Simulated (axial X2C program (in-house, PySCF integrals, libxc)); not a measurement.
A run on MnAt⁺ that gave no curve

A calculation with an in-house all-electron X2C program for linear molecules (integrals from PySCF) was to scan the bond of MnAt⁺, spin-free and two-component.

Input file and command:
```json
{"zs": [85, 25], "q": 1, "bas": ["dyall-cv3z", "dyall-cv3z"], "levels": ["PBE0", "HF", "PW91"], "cc": true, "r0": 2.66, "thr": -1.0, "nmax": 90, "npts": 10, "nst": 2, "ntry": 6}
```
```bash
python so2c.py task.json out
```

Keys: zs atomic numbers; q charge; bas basis sets; levels methods; cc coupled cluster on or off; r0 starting distance in Å; thr threshold in hartree for freezing inner shells (an s shell follows its p shell); nmax most natural virtual spinors; npts points on the curve; nst determinants followed; ntry starts of the search. HF also brings MP2.

Outcome:

No determinant converged under both Hamiltonians within the starts and the time share of the PBE0 search, so no state could be followed. This does not show that the molecule is unbound.
